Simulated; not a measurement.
C₆H₁₁BrN₂⁻, that is 1-ethyl-3-methylimidazolium bromide with one electron more. Total charge -1; doublet. Geometry r2SCAN-D4/def2-SVP; atoms count from 1.

```xyz
20

C    -0.361   -1.001   -2.108
C    -0.274   -1.886   -0.866
N     0.224   -1.204    0.316
C     1.551   -0.762    0.397
C     1.577    0.420    1.074
N     0.290    0.761    1.440
C    -0.180    2.100    1.698
C    -0.605   -0.250    0.991
H    -0.773   -1.567   -2.962
H     0.641   -0.635   -2.390
H    -1.009   -0.121   -1.925
H    -1.272   -2.287   -0.613
H     0.380   -2.762   -1.049
H     2.376   -1.369    0.025
H     2.433    1.020    1.387
H     0.678    2.746    1.945
H    -0.877    2.100    2.556
H    -0.729    2.499    0.818
H    -1.501    0.117    0.457
Br   -2.568    2.081   -1.192
```

The highest occupied level of the relaxed charge -1 doublet lies above zero (up to 0.35 eV). Energy differences put its binding near zero (0.06 eV; each at its own geometry, to the charge 0 singlet, at PBE0-D4/def2-TZVP), which leaves it undecided. In the doublet geometry the species has come apart into loosely held pieces.

(1) Estimate the Mulliken populations from the PBE0/def2-TZVP orbitals of the program.

(2) Where does the spin sit?

(3) And the Mayer bond orders between bonded heavy atoms (over 0.3)?

Results:

(1) 
```json
{"atom": "C1", "charge (e)": "-0.33", "spin (α − β)": "0.01"}
{"atom": "C2", "charge (e)": "-0.16", "spin (α − β)": "0.00"}
{"atom": "N3", "charge (e)": "0.00", "spin (α − β)": "0.13"}
{"atom": "C4", "charge (e)": "-0.20", "spin (α − β)": "0.06"}
{"atom": "C5", "charge (e)": "-0.12", "spin (α − β)": "-0.03"}
{"atom": "N6", "charge (e)": "0.01", "spin (α − β)": "0.12"}
{"atom": "C7", "charge (e)": "-0.29", "spin (α − β)": "-0.01"}
{"atom": "C8", "charge (e)": "-0.26", "spin (α − β)": "0.67"}
{"atom": "H9", "charge (e)": "0.07", "spin (α − β)": "0.00"}
{"atom": "H10", "charge (e)": "0.08", "spin (α − β)": "0.00"}
{"atom": "H11", "charge (e)": "0.19", "spin (α − β)": "0.00"}
{"atom": "H12", "charge (e)": "0.11", "spin (α − β)": "0.01"}
{"atom": "H13", "charge (e)": "0.07", "spin (α − β)": "0.00"}
{"atom": "H14", "charge (e)": "0.09", "spin (α − β)": "0.00"}
{"atom": "H15", "charge (e)": "0.10", "spin (α − β)": "0.00"}
{"atom": "H16", "charge (e)": "0.08", "spin (α − β)": "0.00"}
{"atom": "H17", "charge (e)": "0.10", "spin (α − β)": "0.02"}
{"atom": "H18", "charge (e)": "0.17", "spin (α − β)": "0.01"}
{"atom": "H19", "charge (e)": "0.17", "spin (α − β)": "0.00"}
{"atom": "Br20", "charge (e)": "-0.88", "spin (α − β)": "0.01"}
```
Mulliken values and Mayer orders depend strongly on the basis.

(2) Summed by element: C 0.70, N 0.26, H 0.04, Br 0.01, of 1 unpaired in all. Largest on single atoms: C8 0.67, N3 0.13, N6 0.12.

(3) C1–C2 1.01 (1.53 Å); C2–N3 0.97 (1.45 Å); N3–C4 1.11 (1.40 Å); N3–C8 1.06 (1.43 Å); C4–C5 1.73 (1.36 Å); C5–N6 1.16 (1.38 Å); N6–C7 0.95 (1.44 Å); N6–C8 1.07 (1.42 Å).
